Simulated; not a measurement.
**Reading a saddle point**

A first-order saddle point of C$_{2}$H$_{10}$AlN, singlet, PBE0-D4/def2-TZVP, with one imaginary mode of 1334i cm⁻¹:

Al1  (-0.443, 0.050, -0.007)
C2  (1.364, -0.485, 0.990)
C3  (-0.305, -0.153, -1.935)
N4  (-1.145, 1.478, 0.793)
H5  (0.086, -1.213, 0.943)
H6  (-0.916, -1.494, 0.697)
H7  (1.613, 0.582, 1.066)
H8  (1.523, -0.895, 1.991)
H9  (2.058, -0.964, 0.298)
H10  (0.087, -1.138, -2.204)
H11  (-1.278, -0.046, -2.422)
H12  (0.360, 0.602, -2.367)
H13  (-1.888, 2.016, 0.376)
H14  (-1.117, 1.660, 1.783)
(Å)

Program: an electronic-structure code. Basis: def2-TZVPP and def2-QZVPP. Cores are frozen in the correlated methods. Extrapolation: Hartree–Fock as exp(−7.88 √X), correlation as X^−2.97.

(1) Which contacts change along the imaginary mode, and what lies on either side? (Judge from chemistry; the calculation decides.)

(2) Which side is lower, and how far does the saddle lie above each? (To be estimated.)

T1 diagnostic: at most 0.011.

## Answers

(1) The calculation gives: The step is C₂H₈AlN ([CH3][Al]([CH3])[NH2]) + H₂ → CH₆AlN ([CH3][AlH][NH2]) + CH₄, with the molecules in contact on both sides. Shortening one way: Al1–H6, C2–H5; lengthening the same way: Al1–C2, H5–H6.
```csv
pair,one side (Å),saddle (Å),other side (Å)
Al1–H6,2.70,1.76,1.59
C2–H5,3.37,1.47,1.09
Al1–C2,1.95,2.13,3.24
H5–H6,0.75,1.07,2.84
```

(2) The calculation gives: The side with Al1–H6, C2–H5 short is lower by 0.289 eV; the saddle lies 1.780 eV above it and 1.492 eV above the other (CCSD(T) at an estimated basis limit (MP2 extrapolated from triple and quadruple zeta, plus CCSD(T) − MP2 in triple zeta); electronic energies).

Labels in which every atom is bracketed show which atoms are joined, not bond orders.

For scale, one of the runs: CCSD(T)/def2-TZVPP, 275 basis functions, launched by `dft run in.yaml --threads 4 --pin off --events-out ev --progress --plain --max-ram 9574MiB`. Time: 3.3 min of wall clock on 4 CPU threads of an Intel Xeon; the host was shared. Peak host memory: 7.4 GiB.
